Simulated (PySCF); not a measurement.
A survey of $^{17}$O NMR shifts

- GFN2-xTB structure
- shielding tensors at PBE0/pcSseg-1 (GIAO)
- program: PySCF 2.14
- one averaged value for each set of equivalent atoms, no solvent model, single conformer, no relativistic terms

Shieldings were converted by a linear fit to measured shifts: $^{17}$O (scatter 10.7 ppm rms, 12.2 ppm with the 3 outliers that the fit left out vs liquid water, solution or neat liquid). Occasional misses reach two or three times the rms, and more in compound classes unlike the fitted ones.

Question: Give the $^{17}$O shifts of `O=C1CS[SiH2]C1=O`, `O[SiH]1SCCS1`, `COC(=O)c1sc(C)pc1C`, `C=Cc1ccc(S(=O)(=O)Cl)s1`, `COC(=O)/C=C\[SiH](C)C`.

Answer: 
```csv
compound,environment,δ (ppm)
[O:1]=[C:2]1[CH2:3][S:4][SiH2:5][C:6]1=[O:7],O7: carbonyl oxygen,850.9
[O:1]=[C:2]1[CH2:3][S:4][SiH2:5][C:6]1=[O:7],O1: ketone oxygen,629.8
O[SiH]1SCCS1,"oxygen bonded to Si, H",12.5
[CH3:1][O:2][C:3](=[O:4])[c:5]1[s:6][c:7]([CH3:8])[p:9][c:10]1[CH3:11],O4: ester carbonyl oxygen,343.2
[CH3:1][O:2][C:3](=[O:4])[c:5]1[s:6][c:7]([CH3:8])[p:9][c:10]1[CH3:11],O2: ester alkoxy oxygen,131.8
C=Cc1ccc(S(=O)(=O)Cl)s1,S=O oxygen (×2),235.9
[CH3:1][O:2][C:3](=[O:4])/[CH:5]=[CH:6]\[SiH:7]([CH3:8])[CH3:9],O4: ester carbonyl oxygen,339.1
[CH3:1][O:2][C:3](=[O:4])/[CH:5]=[CH:6]\[SiH:7]([CH3:8])[CH3:9],O2: ester alkoxy oxygen,136.5
```

Time and hardware: 5 timed runs behind this (PBE0/pcSseg-1 NMR shielding; inputs of 11 to 21 atoms) took 19 s to 2.4 min of wall time each (median 67 s), on one thread of Arm Neoverse V1 or Intel Xeon at 2.5 GHz (where recorded). Some hosts were shared, so the times are rough.
